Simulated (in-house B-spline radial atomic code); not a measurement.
Whole-atom quantities along the 82-electron series, configuration [Xe] 4f14 5d10 5f2 6s2. Computed with an all-electron radial atomic-structure program (B-spline basis): non-relativistic Hartree-Fock, average of the configuration, point nuclei.

For ions that NIST doesn't list, the configuration is carried over from the isoelectronic series.

This level leaves out relativity, spin-orbit splitting included, which matters for heavy ions.

```
  ion    Z  E/Z² (Eh)  Σ<r²> (bohr²)  n(0)/Z³ (bohr⁻³)  Lamb diamagnetic shielding (ppm)  repulsion over attraction
Cn30+  112    -3.2335         11.409           0.72697                             14821                    0.13254
Fl32+  114          ?              ?                 ?                                 ?                          ?
Mc33+  115    -3.2594         10.381           0.72763                           15294.1                    0.12993
Lv34+  116          ?              ?                 ?                                 ?                          ?
Ts35+  117    -3.2761         9.7753           0.72806                           15609.3                    0.12823
Og36+  118    -3.2843         9.4933           0.72827                           15766.9                     0.1274
```

**Question.** Fill in the row of Fl32+.

**Answer.** E/Z² (Eh): -3.2509; Σ<r²> (bohr²): 10.706; n(0)/Z³ (bohr⁻³): 0.72742; Lamb diamagnetic shielding (ppm): 15136.4; repulsion over attraction: 0.13079.

**Question.** Fill in the row of Lv34+.

**Answer.** E/Z² (Eh): -3.2678; Σ<r²> (bohr²): 10.071; n(0)/Z³ (bohr⁻³): 0.72785; Lamb diamagnetic shielding (ppm): 15451.7; repulsion over attraction: 0.12908.

**Question.** With what power of Z does the column «Σ<r²> (bohr²)» change over this range?

**Answer.** A fit of the logarithm of its size against log Z from Z = 112 to 118 has slope -3.52. Unscreened non-relativistic hydrogenic orbitals would give -2.

Cost: 6 timed runs behind this took 0.07 to 0.13 s of wall time each (median 0.12 s), on one thread (processor not recorded).
